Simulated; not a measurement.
Harmonic frequencies (cm⁻¹) at PBE0-D4/def2-TZVP from the program: 77, 204, 246, 492, 615, 658, 730, 748, 822, 856, 939, 1001, 1155, 1529, 2243, 2719, 3186, 3207.

Each molecule was computed in one conformer, which needn't be the lowest.

**Question.** Which molecule is it?
A. `S=C1C[SiH2]1`
B. `C=C1[SiH2]S1`
C. `S[SiH]1C=C1`
D. `[SiH3]C1=CS1`

**Answer.** C.

Wall-clock times of runs on species here: PBE0-D4/def2-TZVP vibrational analysis (4 runs), 1.7 to 2.2 min each. They ran on 2 threads of Arm Neoverse V1 or Arm Neoverse V2. Shared hosts; development build.
